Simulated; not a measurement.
`C[O][SnH]([OH])[Br]`. Charge 0, multiplicity 1. Sn takes the def2 core potential. The structure was optimised at the PBE0-D4/def2-TZVP level. It is one conformer, not always the lowest.

```xyz
10

C     1.432    0.934   -0.378
O     0.059    0.904   -0.060
Sn   -0.818   -0.688    0.638
O    -2.694   -0.417    0.225
Br    0.092   -2.595   -0.648
H     2.064    0.902    0.519
H     1.727    0.108   -1.037
H     1.632    1.873   -0.900
H    -0.662   -0.941    2.306
H    -2.832   -0.080   -0.665
```

Q: What is the dipole moment at ωB97M-V/def2-TZVPP? (Best estimate.)

A: the program gave: 1.37 D, with components (1.11, 0.64, 0.48) D in this frame, pointing from negative to positive charge.

Q: And with PBE, r2SCAN, B3LYP? (Best estimate.)

A: the program gave: PBE 1.29 D, r2SCAN 1.36 D, B3LYP 1.38 D.

Q: Give the Mulliken charges with ωB97M-V, B3LYP, PBE in def2-TZVPP. (Estimate.)

A: The calculation gave: 
| atom | ωB97M-V | B3LYP | PBE |
| --- | --- | --- | --- |
| C1 | -0.17 | -0.11 | -0.13 |
| O2 | -0.52 | -0.53 | -0.46 |
| Sn3 | 1.05 | 1.13 | 1.02 |
| O4 | -0.52 | -0.53 | -0.49 |
| Br5 | -0.31 | -0.35 | -0.33 |
| H6 | 0.11 | 0.09 | 0.09 |
| H7 | 0.12 | 0.10 | 0.10 |
| H8 | 0.12 | 0.11 | 0.10 |
| H9 | -0.05 | -0.10 | -0.09 |
| H10 | 0.18 | 0.19 | 0.19 |

B3LYP here is the variant with VWN-RPA as its local correlation; programs differ in this.

Wall times of runs on this molecule (10 atoms): PBE0-D4/def2-TZVPP single point, 7 s on 2 threads; wB97M-V/def2-TZVPP single point, 23 s on 2 threads; PBE0-D4/def2-TZVP relaxation, 50 s on one NVIDIA H100 GPU, with 2 threads. The processor was AMD EPYC 7R13. The hosts and some GPUs were shared with other jobs. The program was a development build.
